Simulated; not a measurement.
Spin polarisation of the 5f4 shell in neutral neptunium. Start: [Rn] 5f(up 2, down 2) 6d(up 0.5, down 0.5) 7s2; electrons of 5f are moved from spin down to spin up, other shells keep equal spins. All-electron calculation, scalar-relativistic Kohn-Sham, PBEsol, spin-polarised, spherical densities, finite nucleus; Fermi nuclear charge, rms radius of each element as measured or else 0.836 A^(1/3) + 0.57 fm. Program: a radial shooting solver on a logarithmic mesh with Libxc functionals. Estimate the energy gained and the exchange splitting at a moment of 4 Bohr magnetons.

Answer. At moment 4 the spin-polarisation energy is -2.121 eV and the 5f exchange splitting 2.118 eV, that is 0.530 eV per Bohr magneton; E = -I m^2/4 would give I = 0.530 eV.

Of two timed runs behind this, the shorter needed 0.3 s of wall time and the longer 0.35 s, on one thread (processor not recorded).
